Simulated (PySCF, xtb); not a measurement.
Si(I)2(Me)(OH) (CH4I2OSi), SMILES C[Si](O)(I)I.

GFN2-xTB run with xtb at its own geometry gives an orbital gap of 5.51 eV and a dipole moment of 6.21 D.

Geometry optimised at B3LYP-D3(BJ)/def2-SVP. This is a generated structure with no PubChem entry under its InChIKey; it may be hypothetical. The def2 effective core potentials stand for the cores of I; spin–orbit coupling is left out. Other conformers were not sampled.

**Question.** What does PySCF with PBE0/def2-TZVP give? (An estimate is asked for; the answer gives what the named calculation found.)

**Answer.** gap 6.28 eV (levels -7.46 and -1.18 eV), dipole 0.96 D.
